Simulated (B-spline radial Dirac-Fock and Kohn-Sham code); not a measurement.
## EELS cross sections of the Re M2 (3p1/2) edge

System: the Re atom, configuration [Xe] 4f14 5d5 6s2. Level of theory: the first Born approximation with generalised oscillator strengths from a Dirac-Hartree-Slater potential (longitudinal and transverse terms; continuum final states only, so no white lines or fine structure); a radial finite-basis atomic code. The edge is taken at 2682.0 eV (tabulated value).

Input file task.json (cfg lists n, l and occupation; rrms is the nuclear radius in fm):

```json
{"items": [{
  "Z": 75,
  "q": 0,
  "cfg": [[1, 0, 2], [2, 0, 2], [2, 1, 6], [3, 0, 2], [3, 1, 6], [3, 2, 10], [4, 0, 2], [4, 1, 6], [4, 2, 10], [4, 3, 14], [5, 0, 2], [5, 1, 6], [5, 2, 5], [6, 0, 2]],
  "A": 187,
  "rrms": 5.3698,
  "do": "eels",
  "beams": [[60, 5], [60, 10], [60, 50], [80, 10], [80, 20], [100, 5], [100, 20], [100, 50], [120, 5], [120, 100], [200, 5], [300, 10], [300, 50], [300, 100]],
  "edges": {"M2": 2682.0}
}]}
```

Launch: `python xray2_run.py task.json out`

Edge shape dσ/dE in barn per eV:

```
E − edge (eV)  60 kV, 5 mrad  100 kV, 50 mrad  300 kV, 10 mrad
            1        0.00523            0.201           0.0699
            3        0.00591            0.224           0.0792
            6        0.00659            0.249           0.0884
           10        0.00718            0.273           0.0963
           15        0.00762            0.298            0.102
           20        0.00784            0.315            0.105
           30        0.00786            0.328            0.105
           40        0.00774            0.330            0.103
           50        0.00764            0.332            0.102
           65        0.00752            0.331            0.101
           80        0.00739            0.328           0.0994
          100        0.00717            0.321           0.0971
          125        0.00690            0.313           0.0942
          150        0.00665            0.304           0.0916
          200        0.00618            0.288           0.0867
          250        0.00574            0.272           0.0819
          300        0.00534            0.258           0.0775
```

For the first setting the maximum lies 30 eV above the edge. The intensity 300 eV above the edge is 68 % of the maximum.

Values without a named source are computed, but for edge energies of neutral atoms, which are taken from tables.
